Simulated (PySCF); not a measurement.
H6OSi2. Atoms are numbered in the order given.

```xyz
9

Si    -0.8620    -0.2060     0.1553
O     -1.3439     1.2912    -0.4134
Si     1.4721    -0.4541     0.0194
H     -1.2860    -0.4299     1.5768
H     -1.5452    -1.2116    -0.7057
H     -0.9392     2.0570     0.0040
H      2.1459     0.6254     0.8103
H      1.9376    -0.3506    -1.3982
H      1.8963    -1.7781     0.5740
```

Geometry: PBE0-D3(BJ)/def2-SVP. One conformer was computed; it need not be the lowest.

Computed with PBE0/def2-TZVPD (PySCF).

Mulliken values depend strongly on the basis, most of all with diffuse functions as here. ESP charges are fitted to the potential on shells at 1.4 to 2.0 van der Waals radii. Atomic charges (e):

| atom | meta-Löwdin | IAO | ESP fit | Mulliken |
|---|---|---|---|---|
| Si1 | 0.65 | 0.75 | 0.45 | 0.26 |
| O2 | -0.75 | -0.80 | ? | -0.48 |
| Si3 | 0.16 | 0.24 | -0.05 | -0.04 |
| H4 | -0.11 | -0.15 | ? | -0.02 |
| H5 | -0.09 | -0.12 | ? | -0.02 |
| H6 | 0.35 | 0.37 | ? | 0.30 |
| H7 | -0.07 | -0.10 | -0.02 | -0.01 |
| H8 | -0.07 | -0.10 | 0.00 | 0.00 |
| H9 | -0.07 | -0.10 | -0.01 | -0.01 |

### Question
Some entries are withheld; supply them. (An estimate is asked for; the answer gives what the named calculation found.)

### Answer

- O2, ESP fit: -0.61
- H4, ESP fit: -0.11
- H5, ESP fit: -0.05
- H6, ESP fit: 0.40
